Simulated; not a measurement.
Gas-phase electronic energies from the program, PBE0-D4/def2-TZVP geometries. CCSD(T)/CBS adds triple-zeta CCSD(T) − MP2 to the extrapolated MP2 energy (def2 sets, frozen cores). Functionals use def2-TZVPP. One conformer a species, not always the lowest.

`COCCS` + `O[SiH2]S` → `SCO[SiH2]S` + `COC`  (substitution at a C–C bond)

`COCCS`:

```xyz
13

C     0.067    1.569    1.188
O     0.489    0.627    0.241
C    -0.308   -0.527    0.237
C     0.161   -1.436   -0.871
S    -0.094   -0.748   -2.525
H     0.111    1.163    2.208
H    -0.962    1.902    0.991
H     0.736    2.427    1.120
H    -0.221   -1.050    1.204
H    -1.366   -0.264    0.088
H    -0.411   -2.366   -0.848
H     1.215   -1.686   -0.731
H     0.583    0.388   -2.301
```

`O[SiH2]S`:

```xyz
7

O     0.845   -0.717   -1.015
Si   -0.446   -0.289   -0.096
S    -0.133    1.495    1.031
H     1.218   -0.044   -1.588
H    -1.644    0.038   -0.910
H    -0.679   -1.454    0.782
H     0.840    0.970    1.796
```

`SCO[SiH2]S`:

Cartesian coordinates in Å:
```
S 0.353 1.690 -1.666
C -0.335 0.034 -1.444
O 0.416 -0.796 -0.600
Si 0.089 -1.042 0.989
S 0.022 0.748 2.150
H -0.040 2.169 -0.474
H -0.334 -0.408 -2.442
H -1.371 0.123 -1.106
H -1.274 -1.602 1.176
H 1.152 -1.958 1.451
H 1.321 1.043 1.967
```

`COC`:

Z-matrix (Å, degrees):
```
C
O 1 1.399
H 1 1.090 2 107.7
H 1 1.100 2 111.6 3 119.4
H 1 1.100 2 111.6 3 -119.4
C 2 1.399 1 112.1 3 -180.0
H 6 1.100 2 111.6 1 60.6
H 6 1.090 2 107.7 1 -179.9
H 6 1.100 2 111.6 1 -60.5
```

Problem. Is it downhill or uphill in electronic energy at CCSD(T)/CBS, and by how much? (Estimate.)

Solution. The calculation gave: Uphill: ΔE = +61.9 kJ/mol.

Problem. What do these levels give: PBE-D4, r2SCAN-D4, PBE0-D4, PBE, r2SCAN, PBE0, MP2/def2-TZVPP, SCS-MP2/def2-TZVPP, MP2/def2-QZVPP, SCS-MP2/def2-QZVPP, HF/CBS(def2), CCSD/CBS(def2)? (An estimate is asked.)

Solution. The calculation gave: PBE-D4 52.0, r2SCAN-D4 56.3, PBE0-D4 56.7, PBE 54.9, r2SCAN 57.0, PBE0 59.5, MP2/def2-TZVPP 64.8, SCS-MP2/def2-TZVPP 61.0, MP2/def2-QZVPP 65.7, SCS-MP2/def2-QZVPP 62.3, HF/CBS(def2) 57.8, CCSD/CBS(def2) 63.0 kJ/mol.

Largest T1 diagnostic among the species: 0.012.

From PBE to PBE0 (25 % exact exchange), in def2-TZVPP and without D4, ΔE moves by +4.6 kJ/mol. The D4 term adds −4.8 kJ/mol with B3LYP and −2.7 kJ/mol with PBE0; it sums over pairs of atoms, weighted by their polarisabilities, and B3LYP, whose exchange is more repulsive, gets the larger term.

B3LYP here is the variant with VWN-RPA as its local correlation; programs differ in this.

Wall-clock times of runs on species here (7 to 13 atoms): PBE-D4/def2-TZVPP single point (4 runs), 1.1 to 3.9 s each; PBE0-D4/def2-TZVPP single point (4 runs), 1.1 to 4.8 s each; r2SCAN-D4/def2-TZVPP single point (4 runs), 2 to 7.5 s each; PBE0-D4/def2-TZVP relaxation (4 runs), 6 s to 2.9 min each; CCSD(T)/def2-TZVPP single point (4 runs), 17 s to 4.2 min each; PBE0-D4/def2-TZVP vibrational analysis (3 runs), 36 s to 2.2 min each. They ran on 2 to 4 threads of various AMD EPYC, Arm Neoverse and Intel Xeon processors. The hosts were shared, and the program was a development build.
